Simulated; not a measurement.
Results at the PBE0-D4/def2-TZVP geometry: zero-point energy (PBE0-D4/def2-TZVP) 228.5 kJ/mol; LUMO energy (B3LYP/def2-TZVPP) -1.11 eV; HOMO energy (B3LYP/def2-TZVPP) -7.72 eV.

Each molecule was computed in one conformer, which needn't be the lowest.

(1) Which molecule gave them?
A. `C[C@H]1[SiH2][C@@H]1Cl`
B. `[SiH3]/C=C\CCl`
C. `CC(C)[Si]Cl`
D. `O1[SiH2][SiH2][SiH2]1`

Answers

(1) B. The others give `C[C@H]1[SiH2][C@@H]1Cl`: 233.9, -0.43, -6.67; `CC(C)[Si]Cl`: 248.0, -2.60, -6.26; `O1[SiH2][SiH2][SiH2]1`: 147.2, -1.03, -7.19.

B3LYP here is the variant with VWN-RPA as its local correlation; programs differ in this.

Wall times of runs on species here: PBE0-D4/def2-TZVP vibrational analysis (4 runs), 3.3 to 11 min each. They ran on 2 to 4 threads of Arm Neoverse V1 or Arm Neoverse V2 (where recorded). Some shared hosts; development build.
